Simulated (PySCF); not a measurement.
PySCF input file for C2H6BO2, SMILES CO[B]OC (connectivity only; charge and spin as stated), charge +1, multiplicity 1, B3LYP/def2-TZVP. Geometry: PBE0-D3(BJ)/def2-SVP. The multiplicity is an assumed one; no other spin state was optimised. The isomer is the one that the SMILES or the coordinates give; other isomers of the formula were not compared. Other conformers were not sampled.

```python
import numpy as np
from pyscf import gto, scf, dft, lo
from pyscf.data import radii
from pyscf.prop.polarizability import rks as pol

mol = gto.M(
    atom='''
    C    -2.62316638    0.05396486   -0.13956055
    O    -1.23423984   -0.15220190    0.14692516
    B    -0.00000000   -0.00000001    0.10770921
    O     1.23423984    0.15220189    0.14692518
    C     2.62316637   -0.05396485   -0.13956055
    H    -2.78425554   -0.14285438   -1.20573940
    H    -3.18546666   -0.65279683    0.47976843
    H    -2.87411484    1.08926829    0.11865991
    H     2.87411484   -1.08926832    0.11865975
    H     2.78425555    0.14285455   -1.20573937
    H     3.18546665    0.65279676    0.47976851
    ''',
    basis='def2-TZVP',
    charge=1,
    spin=0,
    symmetry=True,
    max_memory=1600,
    verbose=4,
)
mf = dft.RKS(mol, xc='b3lyp').density_fit(auxbasis='def2-universal-jkfit')
mf.grids.level = 3
mf.conv_tol = 1e-10
mf.max_cycle = 100
mf.kernel()
mf.analyze()

# [left out here: the lines that compute and print the populations, bond orders and multipoles]
```

Output:

```
PySCF version 2.14.0

[INPUT] verbose = 4
[INPUT] num. atoms = 11
[INPUT] num. electrons = 38
[INPUT] charge = 1
[INPUT] spin (= nelec alpha-beta = 2S) = 0
[INPUT] symmetry True subgroup None
[INPUT] Mole.unit = angstrom
[INPUT] Symbol           X                Y                Z      unit          X                Y                Z       unit  Magmom
[INPUT]  1 C     -2.623166380000   0.053964860000  -0.139560550000 AA   -4.957066037367   0.101978805750  -0.263731217294 Bohr   0.0
[INPUT]  2 O     -1.234239840000  -0.152201900000   0.146925160000 AA   -2.332375269627  -0.287619906638   0.277648313208 Bohr   0.0
[INPUT]  3 B      0.000000000000  -0.000000010000   0.107709210000 AA    0.000000000000  -0.000000018897   0.203540907993 Bohr   0.0
[INPUT]  4 O      1.234239840000   0.152201890000   0.146925180000 AA    2.332375269627   0.287619887741   0.277648351002 Bohr   0.0
[INPUT]  5 C      2.623166370000  -0.053964850000  -0.139560550000 AA    4.957066018470  -0.101978786853  -0.263731217294 Bohr   0.0
[INPUT]  6 H     -2.784255540000  -0.142854380000  -1.205739400000 AA   -5.261480431403  -0.269955653895  -2.278517243597 Bohr   0.0
[INPUT]  7 H     -3.185466660000  -0.652796830000   0.479768430000 AA   -6.019659566333  -1.233607223684   0.906630935913 Bohr   0.0
[INPUT]  8 H     -2.874114840000   1.089268290000   0.118659910000 AA   -5.431289898148   2.058418744273   0.224234731866 Bohr   0.0
[INPUT]  9 H      2.874114840000  -1.089268320000   0.118659750000 AA    5.431289898148  -2.058418800965   0.224234429509 Bohr   0.0
[INPUT] 10 H      2.784255550000   0.142854550000  -1.205739370000 AA    5.261480450300   0.269955975148  -2.278517186906 Bohr   0.0
[INPUT] 11 H      3.185466650000   0.652796760000   0.479768510000 AA    6.019659547436   1.233607091403   0.906631087091 Bohr   0.0

nuclear repulsion = 158.503549294276
point group symmetry = C2
symmetry origin: [-2.90727107e-09  5.69345141e-18 -2.84672570e-18]
[...]
MO #147 (B #73), energy= 3.34657192025067 occ= 0
MO #148 (A #75), energy= 3.34852183208889 occ= 0
MO #149 (A #76), energy= 3.40983889389148 occ= 0
MO #150 (B #74), energy= 3.41757245326502 occ= 0
MO #151 (A #77), energy= 3.42150100780281 occ= 0
MO #152 (B #75), energy= 3.44646774841623 occ= 0
MO #153 (A #78), energy= 3.92608151537448 occ= 0
MO #154 (B #76), energy= 3.94551289261096 occ= 0
MO #155 (A #79), energy= 3.95003380929282 occ= 0
MO #156 (B #77), energy= 3.97237913061686 occ= 0
MO #157 (B #78), energy= 4.08691945442969 occ= 0
MO #158 (A #80), energy= 4.18551400512881 occ= 0
MO #159 (B #79), energy= 4.20658535187671 occ= 0
MO #160 (A #81), energy= 4.21804738244977 occ= 0
MO #161 (B #80), energy= 4.57100898994789 occ= 0
MO #162 (A #82), energy= 4.71651649213649 occ= 0
MO #163 (A #83), energy= 4.87527174588343 occ= 0
MO #164 (B #81), energy= 4.88141476701196 occ= 0
MO #165 (B #82), energy= 4.92645943455828 occ= 0
MO #166 (A #84), energy= 4.93239632803522 occ= 0
MO #167 (A #85), energy= 5.18835651300209 occ= 0
MO #168 (B #83), energy= 5.19547064653787 occ= 0
MO #169 (B #84), energy= 5.42539404523551 occ= 0
MO #170 (A #86), energy= 5.4289243638055 occ= 0
MO #171 (A #87), energy= 5.87621855118599 occ= 0
MO #172 (B #85), energy= 5.8778345797872 occ= 0
MO #173 (B #86), energy= 5.96606814475783 occ= 0
MO #174 (A #88), energy= 6.08683711139886 occ= 0
MO #175 (B #87), energy= 6.17182756188716 occ= 0
MO #176 (A #89), energy= 6.18393032286355 occ= 0
MO #177 (A #90), energy= 6.29263973472017 occ= 0
MO #178 (B #88), energy= 6.30027673454563 occ= 0
MO #179 (B #89), energy= 6.3193618482278 occ= 0
MO #180 (A #91), energy= 6.56894616146356 occ= 0
MO #181 (B #90), energy= 6.59831495441869 occ= 0
MO #182 (A #92), energy= 6.68489267789124 occ= 0
MO #183 (A #93), energy= 6.80558753850263 occ= 0
MO #184 (B #91), energy= 6.80856707505312 occ= 0
MO #185 (A #94), energy= 7.08518682084393 occ= 0
MO #186 (B #92), energy= 7.23398397377851 occ= 0
MO #187 (A #95), energy= 17.2135132643822 occ= 0
MO #188 (B #93), energy= 22.0970897286883 occ= 0
MO #189 (A #96), energy= 22.1017038681837 occ= 0
MO #190 (B #94), energy= 44.0201485545424 occ= 0
MO #191 (A #97), energy= 44.4503584734793 occ= 0
 ** Mulliken pop on meta-lowdin orthogonal AOs  **
 ** Mulliken pop  **
pop of  0 C 1s            1.99988
pop of  0 C 2s            1.03805
pop of  0 C 3s            0.00347
pop of  0 C 4s            0.00197
pop of  0 C 5s            0.00015
pop of  0 C 2px           0.67590
pop of  0 C 2py           1.17536
pop of  0 C 2pz           1.16372
pop of  0 C 3px           0.00620
pop of  0 C 3py           0.00495
pop of  0 C 3pz           0.00503
pop of  0 C 4px           0.00112
pop of  0 C 4py           0.00040
pop of  0 C 4pz           0.00043
pop of  0 C 3dxy          0.00127
pop of  0 C 3dyz          0.00148
pop of  0 C 3dz^2         0.00251
pop of  0 C 3dxz          0.00123
pop of  0 C 3dx2-y2       0.00299
pop of  0 C 4dxy          0.00017
pop of  0 C 4dyz          0.00004
pop of  0 C 4dz^2         0.00015
pop of  0 C 4dxz          0.00013
pop of  0 C 4dx2-y2       0.00011
pop of  0 C 4f-3          0.00030
pop of  0 C 4f-2          0.00009
pop of  0 C 4f-1          0.00033
pop of  0 C 4f+0          0.00095
pop of  0 C 4f+1          0.00020
pop of  0 C 4f+2          0.00005
pop of  0 C 4f+3          0.00059
pop of  1 O 1s            1.99994
pop of  1 O 2s            1.42461
pop of  1 O 3s            0.00269
pop of  1 O 4s            0.00055
pop of  1 O 5s            0.00002
pop of  1 O 2px           1.39187
pop of  1 O 2py           1.71221
pop of  1 O 2pz           1.70803
pop of  1 O 3px           0.00241
pop of  1 O 3py           0.00279
pop of  1 O 3pz           0.00283
pop of  1 O 4px           0.00044
pop of  1 O 4py           0.00044
pop of  1 O 4pz           0.00044
pop of  1 O 3dxy          0.00131
pop of  1 O 3dyz          0.00031
pop of  1 O 3dz^2         0.00127
pop of  1 O 3dxz          0.00111
pop of  1 O 3dx2-y2       0.00319
pop of  1 O 4dxy          0.00010
pop of  1 O 4dyz          0.00003
pop of  1 O 4dz^2         0.00011
pop of  1 O 4dxz          0.00009
pop of  1 O 4dx2-y2       0.00028
pop of  1 O 4f-3          0.00060
pop of  1 O 4f-2          0.00001
pop of  1 O 4f-1          0.00004
pop of  1 O 4f+0          0.00024
pop of  1 O 4f+1          0.00055
pop of  1 O 4f+2          0.00039
pop of  1 O 4f+3          0.00089
pop of  2 B 1s            1.99960
pop of  2 B 2s            0.50820
pop of  2 B 3s            0.00667
pop of  2 B 4s            0.00075
pop of  2 B 5s            0.00131
pop of  2 B 2px           0.68913
pop of  2 B 2py           0.50930
pop of  2 B 2pz           0.51101
pop of  2 B 3px           0.01523
pop of  2 B 3py           0.01169
pop of  2 B 3pz           0.01168
pop of  2 B 4px           0.00530
pop of  2 B 4py           0.00050
pop of  2 B 4pz           0.00046
pop of  2 B 3dxy          0.00451
pop of  2 B 3dyz          0.00004
pop of  2 B 3dz^2         0.00036
pop of  2 B 3dxz          0.00472
pop of  2 B 3dx2-y2       0.00128
pop of  2 B 4dxy          0.00111
pop of  2 B 4dyz          0.00004
pop of  2 B 4dz^2         0.00007
pop of  2 B 4dxz          0.00115
pop of  2 B 4dx2-y2       0.00024
pop of  2 B 4f-3          0.00095
pop of  2 B 4f-2          0.00002
pop of  2 B 4f-1          0.00007
pop of  2 B 4f+0          0.00035
pop of  2 B 4f+1          0.00143
pop of  2 B 4f+2          0.00057
pop of  2 B 4f+3          0.00232
pop of  3 O 1s            1.99994
pop of  3 O 2s            1.42461
pop of  3 O 3s            0.00269
pop of  3 O 4s            0.00055
pop of  3 O 5s            0.00002
pop of  3 O 2px           1.39187
pop of  3 O 2py           1.71221
pop of  3 O 2pz           1.70803
pop of  3 O 3px           0.00241
pop of  3 O 3py           0.00279
pop of  3 O 3pz           0.00283
pop of  3 O 4px           0.00044
pop of  3 O 4py           0.00044
pop of  3 O 4pz           0.00044
pop of  3 O 3dxy          0.00131
pop of  3 O 3dyz          0.00031
pop of  3 O 3dz^2         0.00127
pop of  3 O 3dxz          0.00111
pop of  3 O 3dx2-y2       0.00319
pop of  3 O 4dxy          0.00010
pop of  3 O 4dyz          0.00003
pop of  3 O 4dz^2         0.00011
pop of  3 O 4dxz          0.00009
pop of  3 O 4dx2-y2       0.00028
pop of  3 O 4f-3          0.00060
pop of  3 O 4f-2          0.00001
pop of  3 O 4f-1          0.00004
pop of  3 O 4f+0          0.00024
pop of  3 O 4f+1          0.00055
pop of  3 O 4f+2          0.00039
pop of  3 O 4f+3          0.00089
pop of  4 C 1s            1.99988
pop of  4 C 2s            1.03805
pop of  4 C 3s            0.00347
pop of  4 C 4s            0.00197
pop of  4 C 5s            0.00015
pop of  4 C 2px           0.67590
pop of  4 C 2py           1.17536
pop of  4 C 2pz           1.16372
pop of  4 C 3px           0.00620
pop of  4 C 3py           0.00495
pop of  4 C 3pz           0.00503
pop of  4 C 4px           0.00112
pop of  4 C 4py           0.00040
pop of  4 C 4pz           0.00043
pop of  4 C 3dxy          0.00127
pop of  4 C 3dyz          0.00148
pop of  4 C 3dz^2         0.00251
pop of  4 C 3dxz          0.00123
pop of  4 C 3dx2-y2       0.00299
pop of  4 C 4dxy          0.00017
pop of  4 C 4dyz          0.00004
pop of  4 C 4dz^2         0.00015
pop of  4 C 4dxz          0.00013
pop of  4 C 4dx2-y2       0.00011
pop of  4 C 4f-3          0.00030
pop of  4 C 4f-2          0.00009
pop of  4 C 4f-1          0.00033
pop of  4 C 4f+0          0.00095
pop of  4 C 4f+1          0.00020
pop of  4 C 4f+2          0.00005
pop of  4 C 4f+3          0.00059
pop of  5 H 1s            0.82712
pop of  5 H 2s            0.00676
pop of  5 H 3s            0.00354
pop of  5 H 2px           0.00016
pop of  5 H 2py           0.00005
pop of  5 H 2pz           0.00089
pop of  6 H 1s            0.81747
pop of  6 H 2s            0.00724
pop of  6 H 3s            0.00365
pop of  6 H 2px           0.00041
pop of  6 H 2py           0.00037
pop of  6 H 2pz           0.00029
pop of  7 H 1s            0.82654
pop of  7 H 2s            0.00679
pop of  7 H 3s            0.00355
pop of  7 H 2px           0.00020
pop of  7 H 2py           0.00083
pop of  7 H 2pz           0.00007
pop of  8 H 1s            0.82654
pop of  8 H 2s            0.00679
pop of  8 H 3s            0.00355
pop of  8 H 2px           0.00020
pop of  8 H 2py           0.00083
pop of  8 H 2pz           0.00007
pop of  9 H 1s            0.82712
pop of  9 H 2s            0.00676
pop of  9 H 3s            0.00354
pop of  9 H 2px           0.00016
pop of  9 H 2py           0.00005
pop of  9 H 2pz           0.00089
pop of  10 H 1s           0.81747
pop of  10 H 2s           0.00724
pop of  10 H 3s           0.00365
pop of  10 H 2px          0.00041
pop of  10 H 2py          0.00037
pop of  10 H 2pz          0.00029
 [note: PySCF takes these on meta-Lowdin orbitals]
 ** Mulliken atomic charges  **
charge of    0C =     -0.08923
charge of    1O =     -0.25980
charge of    2B =      0.70992
charge of    3O =     -0.25980
charge of    4C =     -0.08923
charge of    5H =      0.16147
charge of    6H =      0.17057
charge of    7H =      0.16202
charge of    8H =      0.16202
charge of    9H =      0.16147
charge of   10H =      0.17057

WARN: System has nonzero charge 1; the dipole moment is origin-dependent.
Location of origin: [0. 0. 0.]

Dipole moment(X, Y, Z, Debye): -0.00000, -0.00000, -0.64857
Mulliken charges [-0.1551 -0.0867  0.4078 -0.0867 -0.1551  0.1777  0.1809  0.1793  0.1793
  0.1777  0.1809] spin [0. 0. 0. 0. 0. 0. 0. 0. 0. 0. 0.]
lowdin charges [-0.1922  0.5069 -0.4667  0.5069 -0.1922  0.1388  0.1407  0.1392  0.1392
  0.1388  0.1407] spin [0. 0. 0. 0. 0. 0. 0. 0. 0. 0. 0.]
meta_lowdin charges [-0.0892 -0.2598  0.7099 -0.2598 -0.0892  0.1615  0.1706  0.162   0.162
  0.1615  0.1706] spin [0. 0. 0. 0. 0. 0. 0. 0. 0. 0. 0.]
IAO charges [-0.1839 -0.2943  0.7755 -0.2943 -0.1839  0.1932  0.2036  0.1937  0.1937
  0.1932  0.2036] spin [0. 0. 0. 0. 0. 0. 0. 0. 0. 0. 0.]
bond order C1-O2: Mayer 0.759, Wiberg (Lowdin) 1.257
bond order C1-B3: Mayer 0.033, Wiberg (Lowdin) 0.222
bond order O2-B3: Mayer 1.734, Wiberg (Lowdin) 2.286
bond order O2-O4: Mayer 0.187, Wiberg (Lowdin) 0.133
bond order B3-O4: Mayer 1.734, Wiberg (Lowdin) 2.286
bond order B3-C5: Mayer 0.033, Wiberg (Lowdin) 0.222
bond order O4-C5: Mayer 0.759, Wiberg (Lowdin) 1.257
bond order C1-H6: Mayer 0.957, Wiberg (Lowdin) 0.927
bond order C1-H7: Mayer 0.947, Wiberg (Lowdin) 0.928
bond order C1-H8: Mayer 0.958, Wiberg (Lowdin) 0.926
bond order C5-H9: Mayer 0.958, Wiberg (Lowdin) 0.926
bond order C5-H10: Mayer 0.957, Wiberg (Lowdin) 0.927
bond order C5-H11: Mayer 0.947, Wiberg (Lowdin) 0.928
dipole / D [-0.     -0.     -0.6486] traceless quadrupole (Buckingham) / D A [[ 26.2031  -1.5251  -0.    ]
 [ -1.5251 -13.1708  -0.    ]
 [ -0.      -0.     -13.0323]]
ESP charges [-0.3261 -0.1507  0.6863 -0.1507 -0.3261  0.2095  0.2156  0.2086  0.2086
  0.2095  0.2156]
Isotropic polarizability 41.4380340066
Polarizability anisotropy 28.5584548161
```

Self-consistency was reached.

Cost: roughly 40 core-seconds.
